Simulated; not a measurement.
All-electron atom: Rn3+ in [Hg] 6p3. All-electron calculation, Dirac Kohn-Sham, PBE, spin-unpolarised, spherical densities, finite nucleus; open shells fill j = l - 1/2 first; Fermi nuclear charge, rms radius 5.6915 fm. Program: a radial shooting solver on a logarithmic mesh with Libxc functionals.

Spin-orbit splittings of the eigenvalues, e(l+1/2) - e(l-1/2), with zeta = 2 splitting/(2l+1) and mean radii in bohr:

2p: occ. 6; splitting (eV) 2750; zeta (eV) 1834; <r> j=l-1/2 0.05103; <r> j=l+1/2 0.06045
3p: occ. 6; splitting (eV) 622.1; zeta (eV) 414.7; <r> j=l-1/2 0.1532; <r> j=l+1/2 0.1703
3d: occ. 10; splitting (eV) 130.3; zeta (eV) 52.10; <r> j=l-1/2 0.1475; <r> j=l+1/2 0.1526
4p: occ. 6; splitting (eV) 156.4; zeta (eV) 104.2; <r> j=l-1/2 0.3563; <r> j=l+1/2 0.3915
4d: occ. 10; splitting (eV) 29.14; zeta (eV) 11.65; <r> j=l-1/2 0.3923; <r> j=l+1/2 0.4033
4f: occ. 14; splitting (eV) 7.043; zeta (eV) 2.012; <r> j=l-1/2 0.4043; <r> j=l+1/2 0.4101
5p: occ. 6; splitting (eV) 32.71; zeta (eV) 21.81; <r> j=l-1/2 0.8112; <r> j=l+1/2 0.8949
5d: occ. 10; splitting (eV) 4.456; zeta (eV) 1.782; <r> j=l-1/2 1.052; <r> j=l+1/2 1.086
6p: occ. 3; splitting (eV) 4.775; zeta (eV) 3.183; <r> j=l-1/2 2.019; <r> j=l+1/2 2.233

The run behind this took 0.17 s on one thread (processor not recorded).
